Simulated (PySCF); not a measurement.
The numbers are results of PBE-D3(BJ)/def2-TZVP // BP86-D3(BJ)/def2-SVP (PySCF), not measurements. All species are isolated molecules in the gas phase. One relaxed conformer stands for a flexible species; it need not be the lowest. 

Reference species: [Ti(OCH3)4] (neutral, multiplicity 1).

HOMO–LUMO gap: 4.41 eV
charge on the central atom (Mulliken): 1.33 e

Changed species: [Zr(OCH3)4] (M = Zr; the reference has M = Ti).

### Question
Predict the effect on the HOMO–LUMO gap and charge on the central atom (Mulliken).

### Answer
the HOMO–LUMO gap goes up by 1.06 eV, to 5.47 eV; the charge on the central atom (Mulliken) goes up by 0.18 e, to 1.51 e.
